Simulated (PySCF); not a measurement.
Ga(CO)F3, CF₃GaO.
Geometry (PBE0-D3(BJ)/def2-SVP, Å), atoms numbered from 1 in this order:
```
atom  x, y, z in Å
Ga1   -0.049   -0.057   -0.853
C2     0.111    0.066    1.392
O3     0.186    0.110    2.508
F4     1.662   -0.048   -1.182
F5    -0.955    1.415   -1.067
F6    -0.892   -1.582   -0.868
```

Method: PySCF, TDDFT PBE0/def2-SVPD, vertical, gas phase, core orbitals frozen in the response. Relativistic effects, spin–orbit coupling among them, are left out although an element past zinc is present.

Computed singlets with f of 0.002 or more:

| state | E (eV) | f |
| --- | --- | --- |
| S10 | 7.29 | 0.012 |
| S11 | 7.29 | 0.011 |
| S12 | 7.31 | 0.040 |
| S14 | 8.47 | 0.0054 |
| S15 | 8.47 | 0.0063 |

Question: Turn these into Einstein A coefficients, radiative lifetimes, transition dipoles and integrated cross-sections.

Answer: For one non-degenerate pair of states in vacuum, A = 0.6670 f ν̃² s⁻¹ with ν̃ in cm⁻¹, τ = 1/A, |μ|² = 3f / (2ΔE) in atomic units, and the integrated cross-section is ∫σ dE = 109.76 f Mb·eV.

```
state  A (s⁻¹)      τ  |μ| (D)  ∫σ dE (Mb·eV)
  S10  2.7×10⁷  36 ns     0.66            1.3
  S11  2.5×10⁷  40 ns     0.63            1.2
  S12  9.2×10⁷  11 ns     1.20            4.4
  S14  1.7×10⁷  59 ns     0.41            0.6
  S15  2.0×10⁷  51 ns     0.44           0.69
```

Leading configurations: S10 H-5→L/L+1 (≥67%); S11 H-5→L/L+1 (≥50%); S12 H-4→L/L+1 (≥56%); S14 H-6→L/L+1 (63%); S15 H-7→L/L+1 (≥48%) (H = HOMO, L = LUMO).

States that coincide in energy are taken one by one. Only emission to the ground state at the vertical energy is counted.

Question: How much energy does a mole of photons resonant with S12 carry?

Answer: 7.314 eV × 96.485 = 706 kJ/mol (169 kcal/mol).

Question: Suppose S10 emitted 0.3 eV lower with the same transition dipole. How would A change?

Answer: At fixed |μ|, A goes as the cube of the energy: (6.99/7.29)³ = 0.88, which makes τ about 41 ns.

Question: What is the integrated cross-section of all computed states together?

Answer: Σf = 0.082 over S1 to S15, so 109.76 × Σf ≈ 9.03 Mb·eV.

Hardware: Arm Neoverse V2, one thread, no GPU, shared host with 32 logical CPUs at a one-minute load of 28. Cost: 18 s wall (grids of density and orbitals included), 0.70 GiB resident at most.
